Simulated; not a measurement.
A structure relaxed at r2SCAN-D4/def2-SVP, charge 0, singlet:

```xyz
5

Si    0.707    0.821   -1.077
C     0.880   -0.974   -0.629
C     0.153   -0.586    0.373
C    -0.709    0.124    1.256
C    -1.030    0.616    0.077
```

(1) Give its formula.

(2) Summarise the bond lengths by kind (pairs closer than 1.2 times the sum of covalent radii, bridged metal pairs left out).

Results:

(1) SiC4.

(2) 4 × C–C 1.30 to 1.71 Å; 3 × C–Si 1.86 to 2.10 Å.

The restricted singlet is unstable towards broken spin symmetry in Hartree–Fock (as tested in another run); at r2SCAN-D4/def2-SVP this wasn't settled. Another isomer (singlet) lies 1.31 eV lower at PBE0-D4/def2-TZVP; other spin states weren't run for this one.

Timing: the r2SCAN-D4/def2-SVP relaxation behind this (5 atoms in its input) needed 4.1 s on 4 threads of Intel Xeon 6975P-C. The host was shared, and the program was a development build.
